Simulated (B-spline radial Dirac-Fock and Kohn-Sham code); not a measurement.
**X-ray lines that fill the M4 vacancy in Cm²⁺**

System: curium as Cm²⁺ in the configuration 1s2 2s2 2p6 3s2 3p6 3d10 4s2 4p6 4d10 4f14 5s2 5p6 5d10 5f8 6s2 6p6.

Level of theory: a relativistic independent-particle model: LDA orbitals of the hole state, radiative multipoles to third order, Auger rates from the Coulomb interaction with a continuum orbital, Dirac-Fock energies; a radial finite-basis atomic code.

| line | multipole | energy (eV) | rate (s⁻¹) | share (%) |
| --- | --- | --- | --- | --- |
| Mζ2 | E1 | 2718.1 | 1.44e+13 | 3.90 |
| M4-N3 | E1 | 3013.6 | 1.19e+12 | 0.323 |
| Mβ | E1 | 3738.7 | 3.29e+14 | 89.4 |
| M4-O2 | E1 | 3912.4 | 3.44e+12 | 0.934 |
| M4-O3 | E1 | 3984.6 | 2.86e+11 | 0.0778 |
| M4-P2 | E1 | 4193.7 | 5.86e+11 | 0.159 |
| M4-O6 | E1 | 4223.6 | 1.88e+13 | 5.12 |

The listed lines hold 100.0 % of the radiative rate. The radiative width is 0.242 eV in the length form and 0.244 eV in the velocity form; the two differ because the transition energies are not eigenvalue differences of the potential that gave the orbitals.

Values without a named source are computed, but for edge energies of neutral atoms, which are taken from tables.
